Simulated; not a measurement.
One change: `O[SiH2][SiH2]CF` becomes `FC[SiH2][ZnH]`.

PBE0-D4/def2-TZVP geometries, multiplicity 1. Each molecule was computed in one conformer, which needn't be the lowest.

Scalar relativity is left out up to krypton.

```tsv
property	`O[SiH2][SiH2]CF`
HOMO–LUMO gap (PBE/def2-TZVPP) / eV	5.02
HOMO–LUMO gap (ωB97M-V/def2-TZVPP) / eV	10.86
LUMO energy (B3LYP/def2-TZVPP) / eV	-0.87
HOMO–LUMO gap (B3LYP/def2-TZVPP) / eV	6.72
HOMO energy (B3LYP/def2-TZVPP) / eV	-7.58
HOMO energy (ωB97M-V/def2-TZVPP) / eV	-9.85
```

Q: What does the change do to each property? (Best estimate.)

A: The calculation gave: 
| property | `FC[SiH2][ZnH]` | shift |
| --- | --- | --- |
| HOMO–LUMO gap (PBE/def2-TZVPP) / eV | 4.34 | -0.68 |
| HOMO–LUMO gap (ωB97M-V/def2-TZVPP) / eV | 9.64 | -1.22 |
| LUMO energy (B3LYP/def2-TZVPP) / eV | -1.42 | -0.55 |
| HOMO–LUMO gap (B3LYP/def2-TZVPP) / eV | 5.70 | -1.02 |
| HOMO energy (B3LYP/def2-TZVPP) / eV | -7.12 | 0.46 |
| HOMO energy (ωB97M-V/def2-TZVPP) / eV | -9.34 | 0.51 |

With PBE0 the HOMO rises by 0.48 eV and the LUMO falls by 0.52 eV, so the gap narrows by about 1.00 eV. PBE moves the HOMO by 0.25 eV and ωB97M-V by 0.51 eV.

B3LYP here is the variant with VWN-RPA as its local correlation; programs differ in this.

Positive LUMOs are unbound, so they and the gaps depend on the basis.

Wall times of runs on species here (9 to 12 atoms): PBE0-D4/def2-TZVPP single point (2 runs), 2.5 to 3.8 s each; B97M-V/def2-TZVPP single point, 7 s; PBE0-D4/def2-TZVP relaxation (2 runs), 22 to 54 s each; PBE0-D4/def2-TZVP vibrational analysis, 88 s. They ran on 4 threads of Arm Neoverse V1 or Arm Neoverse V2. The hosts were shared, so the times are rough. The program was a development build.
